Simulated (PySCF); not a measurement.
Geometries of 3 isomers of C4H5BCl2, from PySCF 2.14.0, PBE0-D3(BJ)/def2-SVP geometry optimisation, gas phase. One conformer each, no zero-point energy, no frequencies.

**Question.** Which is lowest in electronic energy at this level?
A.
```xyz
12
angstrom
C      2.499    0.822   -0.050
C      1.211    0.151    0.029
C      0.135   -0.402    0.096
C     -1.170   -1.033    0.181
B     -2.405   -0.084    0.396
Cl    -4.012   -0.788    0.422
Cl    -2.246    1.636    0.621
H      3.330    0.113    0.088
H      2.633    1.309   -1.028
H      2.588    1.599    0.725
H     -1.380   -1.641   -0.720
H     -1.201   -1.768    1.010
```
B.
```xyz
12
angstrom
C     -1.497    0.149   -0.489
C     -0.175    0.251   -0.282
C      0.564   -0.769    0.434
C      1.892   -0.820    0.717
B      3.032    0.156    0.382
Cl     4.658   -0.261    0.909
Cl     2.860    1.673   -0.497
H     -2.052    0.919   -1.030
H     -2.066   -0.712   -0.122
H      0.371    1.119   -0.658
H     -0.055   -1.606    0.785
H      2.215   -1.707    1.274
```
C.
```xyz
12
angstrom
C     -2.055    0.238    0.168
C     -0.990   -0.832    0.401
C      0.371   -0.359    0.221
C      1.509    0.057    0.068
B      2.915    0.560   -0.118
Cl     3.228    2.265   -0.373
Cl     4.271   -0.552   -0.086
H     -1.925    1.080    0.863
H     -1.998    0.634   -0.856
H     -3.060   -0.183    0.320
H     -1.149   -1.691   -0.275
H     -1.074   -1.243    1.422
```

**Answer.** B. That is `C=C/C=C\B(Cl)Cl`, 8.5 kcal/mol below the next.

| SMILES | atoms numbered as above | E (Eh) | relative (kcal/mol) | relative (kJ/mol) | dipole (D) |
| --- | --- | --- | --- | --- | --- |
| C=C/C=C\B(Cl)Cl | [CH2:1]=[CH:2]/[CH:3]=[CH:4]\[B:5]([Cl:6])[Cl:7] | -1099.80689 | 0.0 | 0.0 | 2.56 |
| CCC#CB(Cl)Cl | [CH3:1][CH2:2][C:3]#[C:4][B:5]([Cl:6])[Cl:7] | -1099.79329 | 8.5 | 35.7 | 3.10 |
| CC#CCB(Cl)Cl | [CH3:1][C:2]#[C:3][CH2:4][B:5]([Cl:6])[Cl:7] | -1099.78462 | 14.0 | 58.5 | 1.22 |

As drawn, the lowest has a C=C bond outside aromatic rings, which the highest lacks; the highest has a C≡C bond, which the lowest lacks.

Time and hardware: 3 timed runs behind this (PBE0-D3(BJ)/def2-SVP geometry optimisation; inputs of 12 atoms) took 39 to 54 s of wall time each, on one thread of Arm Neoverse V1 or Arm Neoverse V2 (where recorded). Some hosts were shared with other jobs.
